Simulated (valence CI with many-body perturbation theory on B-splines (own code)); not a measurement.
E1 line list for Mc¹⁰⁹⁺

Calculated by configuration interaction combined with many-body perturbation theory (CI+MBPT): four valence electrons over a frozen Dirac-Fock core [He], a basis of 11 s, 11 p, 9 d, 7 f, 5 g, 2 h, 1 i functions for each j, with the one-electron correlation potential Σ1, the two-electron term Σ2, the three-electron term Σ3, Breit, model QED; selected CI, second order for the rest (own B-spline code, finite nucleus).

The last digits are not significant, and no measured levels were compared; by estimate large intervals hold to a few tenths of a per cent, small ones and those within an open d or f shell to about a per cent. Among the levels kept, up to 310 cm⁻¹ of a level comes from second order outside the variational space, and about a tenth of that is noise between levels of different J, which matters for small intervals. The start configuration was taken from a lighter ion of the sequence.

Lines 101 to 150 of 284 in falling wavelength, among levels below 388710 × 10³ cm⁻¹, chosen from the strongest by gf and those to the six lowest levels. Wavelengths and rates use the calculated energies. Electric multipoles are in the length gauge, E1 and E2 with the static RPA response of the core. Weak lines are less certain than strong ones. Lines between different terms over intervals too small for the method are left out, as are lines whose strength nearly cancels. The highest levels of a list are the least certain.

Levels are named by their leading jj configuration (3d3/2^4 stands for four electrons in 3d with j = 3/2), which in mixed levels can hold well under half, so a name can repeat and another be missing. Letters in brackets count levels of one name in rising energy.

| λ vac (nm) | Upper | Lower | A (s⁻¹) | log gf | Branch % |
| --- | --- | --- | --- | --- | --- |
| 0.09857 | (2s^2 2p1/2 4d3/2) J=2 | (2s^2 2p1/2 3p1/2) J=1 | 5.25e+14 | -0.42 | 41.4 |
| 0.09848 | (2s^2 2p1/2 4d3/2) J=1 | (2s^2 2p1/2 3p1/2) J=1 | 1.72e+14 | -1.13 | 2.5 |
| 0.09775 | (2s^2 2p3/2^2) J=0 | (2s 2p1/2^2 2p3/2) J=1 | 2.57e+13 | -2.43 | 58.4 |
| 0.09738 | (2s^2 2p3/2^2) J=2 | (2s 2p1/2^2 2p3/2) J=2 | 1.27e+13 | -2.04 | 29.8 |
| 0.09135 | (2s 2p1/2 2p3/2^2) J=2 [a] | (2s^2 2p1/2 2p3/2) J=2 | 1.03e+13 | -2.19 | 2.3 |
| 0.09131 | (2s 2p1/2 2p3/2^2) J=2 [a] | (2s^2 2p1/2 2p3/2) J=1 | 4.21e+14 | -0.58 | 94.1 |
| 0.09114 | (2s 2p1/2 2p3/2^2) J=3 | (2s^2 2p1/2 2p3/2) J=2 | 4.19e+14 | -0.44 | 99.1 |
| 0.09073 | (2s 2p1/2 2p3/2 3s) J=2 [b] | (2s^2 2p1/2 3s) J=1 | 1.46e+14 | -1.05 | 4.3 |
| 0.09065 | (2p1/2^2 2p3/2^2) J=2 | (2s 2p1/2^2 2p3/2) J=1 | 1.26e+15 | -0.11 | 48.9 |
| 0.09034 | (2s 2p3/2^3) J=2 | (2s^2 2p3/2^2) J=2 | 1.29e+15 | -0.10 | 97.0 |
| 0.09033 | (2p1/2 2p3/2^3) J=1 | (2s 2p1/2 2p3/2^2) J=1 [b] | 1.45e+15 | -0.27 | 36.5 |
| 0.09031 | (2p1/2 2p3/2^3) J=1 | (2s 2p1/2 2p3/2^2) J=1 [a] | 9.37e+14 | -0.46 | 23.5 |
| 0.09031 | (2p1/2^2 2p3/2 3s) J=1 | (2s 2p1/2^2 3s) J=0 | 8.71e+14 | -0.50 | 20.3 |
| 0.09028 | (2p1/2 2p3/2^3) J=2 | (2s 2p1/2 2p3/2^2) J=1 [b] | 1.46e+14 | -1.05 | 3.7 |
| 0.09028 | (2p1/2 2p3/2^3) J=1 | (2s 2p1/2 2p3/2^2) J=2 [b] | 3.71e+14 | -0.87 | 9.3 |
| 0.09027 | (2p1/2 2p3/2^3) J=2 | (2s 2p1/2 2p3/2^2) J=1 [a] | 7.44e+14 | -0.34 | 18.9 |
| 0.09024 | (2p1/2 2p3/2^3) J=2 | (2s 2p1/2 2p3/2^2) J=2 [b] | 2.39e+15 | 0.16 | 60.5 |
| 0.09023 | (2s 2p1/2 2p3/2 3p1/2) J=2 [b] | (2s^2 2p1/2 3p1/2) J=1 | 2.33e+14 | -0.85 | 5.4 |
| 0.09011 | (2s 2p1/2^2 2p3/2) J=1 | (2s^2 2p1/2^2) J=0 | 1.76e+15 | -0.19 | 100.0 |
| 0.09008 | (2p1/2 2p3/2^3) J=1 | (2s 2p1/2 2p3/2^2) J=0 | 4.31e+14 | -0.80 | 10.8 |
| 0.09006 | (2p1/2^2 2p3/2 3p1/2) J=1 | (2s 2p1/2^2 3p1/2) J=0 | 8.62e+14 | -0.50 | 10.7 |
| 0.09002 | (2s 2p3/2^3) J=1 | (2s^2 2p3/2^2) J=0 | 8.53e+14 | -0.51 | 27.0 |
| 0.09001 | (2p1/2^2 2p3/2 3p1/2) J=2 | (2s 2p1/2^2 3p1/2) J=1 | 1.28e+15 | -0.11 | 15.8 |
| 0.08999 | (2s 2p1/2 2p3/2 3p1/2) J=2 [c] | (2s^2 2p1/2 3p1/2) J=1 | 1.50e+15 | -0.04 | 42.9 |
| 0.08999 | (2s 2p1/2 2p3/2 3p1/2) J=1 [b] | (2s^2 2p1/2 3p1/2) J=1 | 1.77e+15 | -0.19 | 30.2 |
| 0.08998 | (2p1/2^2 2p3/2 3p1/2) J=1 | (2s 2p1/2^2 3p1/2) J=1 | 4.34e+14 | -0.80 | 5.4 |
| 0.08997 | (2s 2p1/2 2p3/2 3p1/2) J=0 | (2s^2 2p1/2 3p1/2) J=1 | 1.79e+15 | -0.66 | 28.4 |
| 0.08996 | (2s 2p1/2 2p3/2 3s) J=1 [b] | (2s^2 2p1/2 3s) J=1 | 1.24e+15 | -0.35 | 24.2 |
| 0.08996 | (2s 2p1/2 2p3/2 3s) J=1 [b] | (2s^2 2p1/2 3s) J=0 | 4.94e+14 | -0.75 | 9.6 |
| 0.08995 | (2s 2p1/2 2p3/2 3p1/2) J=1 [c] | (2s^2 2p1/2 3p1/2) J=0 | 1.72e+15 | -0.20 | 34.7 |
| 0.08994 | (2s 2p1/2 2p3/2^2) J=0 | (2s^2 2p1/2 2p3/2) J=1 | 1.34e+15 | -0.79 | 99.3 |
| 0.08992 | (2s 2p1/2 2p3/2 3s) J=0 | (2s^2 2p1/2 3s) J=1 | 1.78e+15 | -0.67 | 33.8 |
| 0.08981 | (2p1/2^2 2p3/2^2) J=0 | (2s 2p1/2^2 2p3/2) J=1 | 2.67e+15 | -0.49 | 100.0 |
| 0.08979 | (2s 2p1/2 2p3/2^2) J=2 [b] | (2s^2 2p1/2 2p3/2) J=2 | 2.43e+15 | 0.17 | 91.7 |
| 0.08979 | (2p1/2^2 2p3/2 3s) J=2 | (2s 2p1/2^2 3s) J=1 | 1.29e+15 | -0.11 | 49.8 |
| 0.08977 | (2s 2p1/2 2p3/2 3s) J=2 [c] | (2s^2 2p1/2 3s) J=1 | 1.59e+15 | -0.02 | 50.1 |
| 0.08975 | (2s 2p1/2 2p3/2^2) J=1 [a] | (2s^2 2p1/2 2p3/2) J=2 | 1.08e+12 | -3.41 | 0.0 |
| 0.08975 | (2s 2p1/2 2p3/2^2) J=2 [b] | (2s^2 2p1/2 2p3/2) J=1 | 2.15e+14 | -0.89 | 8.1 |
| 0.08974 | (2s 2p1/2 2p3/2^2) J=1 [b] | (2s^2 2p1/2 2p3/2) J=2 | 1.59e+15 | -0.24 | 88.8 |
| 0.08973 | (2s 2p1/2 2p3/2 3s) J=1 [c] | (2s^2 2p1/2 3s) J=1 | 5.11e+14 | -0.73 | 16.9 |
| 0.08972 | (2s 2p1/2 2p3/2 3s) J=1 [c] | (2s^2 2p1/2 3s) J=0 | 1.13e+15 | -0.39 | 37.1 |
| 0.08971 | (2s 2p1/2 2p3/2^2) J=1 [a] | (2s^2 2p1/2 2p3/2) J=1 | 2.26e+15 | -0.09 | 99.3 |
| 0.08970 | (2s 2p1/2 2p3/2^2) J=1 [b] | (2s^2 2p1/2 2p3/2) J=1 | 1.89e+14 | -1.16 | 10.5 |
| 0.08965 | (2p1/2^2 2p3/2 3s) J=1 | (2s 2p1/2^2 3s) J=1 | 4.23e+14 | -0.82 | 9.9 |
| 0.08951 | (2p1/2^2 2p3/2^2) J=2 | (2s 2p1/2^2 2p3/2) J=2 | 1.32e+15 | -0.10 | 51.0 |
| 0.08920 | (2s 2p3/2^3) J=1 | (2s^2 2p3/2^2) J=2 | 2.25e+15 | -0.09 | 71.2 |
| 0.08891 | (2p1/2 2p3/2^3) J=2 | (2s 2p1/2 2p3/2^2) J=3 | 6.47e+14 | -0.42 | 16.4 |
| 0.08875 | (2p1/2 2p3/2^3) J=1 | (2s 2p1/2 2p3/2^2) J=2 [a] | 7.67e+14 | -0.57 | 19.3 |
| 0.06355 | (2s^2 2p1/2 3p1/2) J=1 | (2s 2p1/2^2 2p3/2) J=1 | 7.15e+11 | -3.89 | 1.7 |
| 0.06311 | (2s^2 2p1/2 3p1/2) J=0 | (2s 2p1/2^2 2p3/2) J=1 | 8.19e+13 | -2.31 | 68.3 |

The run behind this took 5.7 min of wall time on one thread of Intel Xeon Platinum 8375C (Ice Lake). The host was shared, so the time is rough.
